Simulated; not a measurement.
Problem. All-electron atom: neutral tennessine in [Rn] 5f14 6d10 7s2 7p5 (a chosen configuration; the ground configuration is not known). All-electron calculation, scalar-relativistic Kohn-Sham, SCAN, spin-unpolarised, spherical densities, finite nucleus; meta-GGA in the generalised Kohn-Sham scheme; Fermi nuclear charge, rms radius 6.13 fm (estimated from 0.836 A^(1/3) + 0.57 fm). Program: a radial shooting solver on a logarithmic mesh with Libxc functionals. Some entries of the table are withheld. Estimate them.

| orbital | occ. | eigenvalue (eV) | r(max) (bohr) |
|---|---|---|---|
| 1s | 2 | -217479.7 | 0.004615 |
| 2s | 2 | -45368.33 | 0.03125 |
| 2p | 6 | -32881.69 | 0.02995 |
| 3s | 2 | -12324.05 | 0.09144 |
| 3p | 6 | -9008.980 | 0.1017 |
| 3d | 10 | -7181.349 | 0.08485 |
| 4s | 2 | -3622.554 | 0.2034 |
| 4p | 6 | (1) | 0.2315 |
| 4d | 10 | -1855.122 | 0.2349 |
| 4f | 14 | -1234.546 | 0.1975 |
| 5s | 2 | (2) | 0.4033 |
| 5p | 6 | -633.4976 | 0.4685 |
| 5d | 10 | -374.3902 | 0.5129 |
| 6s | 2 | -205.3024 | 0.7853 |
| 5f | 14 | -140.9754 | 0.5544 |
| 6p | 6 | -103.4808 | 0.9550 |
| 6d | 10 | -31.6071 | 1.176 |
| 7s | 2 | -24.5553 | 1.682 |
| 7p | 5 | -6.3742 | 2.381 |

Solution. 
(1) 4p eigenvalue (eV): -2551.740
(2) 5s eigenvalue (eV): -992.4557

Cost: the calculation behind this took 0.25 s (wall time) on one thread (processor not recorded).
